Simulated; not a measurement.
Ni XXII, configuration [He] 2s1.75 2p3 3s0.25 (fractional occupations, a model configuration).

Method: scalar-relativistic Kohn-Sham, LDA (Slater exchange, VWN5 correlation), spin-polarised, spherical densities, finite nucleus; open shells are filled with parallel spins first; Fermi nuclear charge, rms radius 3.7757 fm; computed with a radial shooting solver on a logarithmic mesh with Libxc functionals.

Energy parts (Ry):
total: -2310.99010
kinetic: 2350.37540
electron-nucleus: -4885.70864
Hartree: 286.58301
exchange-correlation: -62.23987

Orbitals (lengths in bohr, moments of r in powers of bohr):
orbital,occ.,eigenvalue (Ry),<1/r>,<r>
1s up,1,-687.1696,28.09,0.05403
1s down,1,-685.5927,28.13,0.05394
2s up,1,-143.4873,6.477,0.2308
2s down,0.75,-140.9341,6.418,0.2325
2p up,3,-136.1003,6.353,0.1991
2p down,0,-133.1150,6.311,0.2008
3s up,0.25,-58.21754,2.682,0.5521
3s down,0,-57.33032,2.660,0.5566
3p up,0,-55.86640,2.630,0.5293
3p down,0,-54.91802,2.610,0.5345
3d up,0,-53.13943,2.551,0.4607
3d down,0,-52.05869,2.512,0.4678
4s up,0,-31.25458,1.462,1.014
4s down,0,-30.93347,1.447,1.024
4f up,0,-28.59386,1.370,0.8230
4f down,0,-28.21527,1.351,0.8344

The highest occupied level is 3s up at -792.09 eV. The configuration is held as typed, so some empty levels lie below it. The density falls to 0.001 e/bohr^3 at r = 1.10 bohr. Spin moment in Bohr magnetons: 3.5.

Time and hardware: the run behind this needed 0.11 s of wall time on one thread (processor not recorded).
